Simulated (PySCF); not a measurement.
What each rung costs, and what it gives

Saddle point of CH8OSi2, singlet (Si₂H₄ ([SiH][SiH3]) + CH₄O ([CH3][OH]) → CH₈OSi₂ ([CH3][O][SiH2][SiH3]); bonds formed: Si1–H3; dative contacts that become bonds: Si1–O4; bonds broken: H3–O4), PBE0-D4/def2-TZVP structure:

```
12
angstrom
Si -1.3995 -0.4777 0.1242
Si 0.5498 -1.7941 0.1265
H -1.6854 0.9168 -0.6665
O -0.8889 1.3337 0.2186
C 0.3772 1.6989 -0.3076
H -1.9716 -0.6914 1.4925
H 1.3943 -1.5290 -1.0712
H 1.4077 -1.6364 1.3373
H 0.0917 -3.2108 0.0646
H 0.5401 1.2568 -1.2970
H 0.4226 2.7851 -0.3892
H 1.1618 1.3479 0.3678
```

Barriers are electronic and count from the start structure reached by relaxing down the imaginary mode.

Program: PySCF 2.14 with density fitting (its default auxiliary sets; JK sets also for MP2 and CCSD(T)). Basis: as named in each row. Cores are frozen in the correlated methods. B3LYP uses VWN-RPA correlation. Extrapolation: Hartree–Fock as exp(−7.88 √X), correlation as X^−2.97.

Times are rough, for one single point on 4 threads of a shared host (Intel Xeon).

The estimate by CCSD(T) at an estimated basis limit (MP2 extrapolated from triple and quadruple zeta, plus CCSD(T) − MP2 in triple zeta) is 1.016 eV.

| method | basis | time (s) | barrier (eV) | method less estimate |
| --- | --- | --- | --- | --- |
| HF | STO-3G | 2 | 2.071 | 1.054 |
| B3LYP-D4 | 6-31G | 8 | 1.291 | 0.274 |
| PBE0-D4 | def2-SVP | 11 | 0.991 | -0.025 |
| PBE-D4 | def2-SVP | 14 | 0.754 | -0.262 |
| MP2 | def2-QZVPP | 15 | 0.909 | -0.107 |
| SPW92 | def2-TZVPP | 24 | 0.621 | -0.395 |
| PBE0-D4 | def2-TZVPP | 28 | 0.939 | -0.077 |
| B3LYP-D4 | def2-TZVPP | 30 | 0.980 | -0.036 |
| BHLYP-D4 | def2-TZVPP | 32 | 1.223 | 0.207 |
| PBE-D4 | def2-TZVPP | 37 | 0.728 | -0.289 |
| r2SCAN-D4 | def2-TZVPP | 61 | 0.763 | -0.254 |
| CCSD(T) | def2-SVP | 200 | 1.161 | 0.145 |
| wB97M-V | def2-TZVPP | 750 | 1.088 | 0.072 |
| CCSD(T) | def2-TZVPP | 1600 | 1.041 | 0.025 |

All methods are single points on the PBE0-D4 structures.

The T1 diagnostic stays at or below 0.016. The restricted Hartree–Fock reference is unstable towards an unrestricted one at one or more of these structures.

Losses and insertions of silylenes and their heavier kin drive the gas-phase chemistry of silicon and germanium vapour deposition.

Labels in which every atom is bracketed show which atoms are joined, not bond orders.
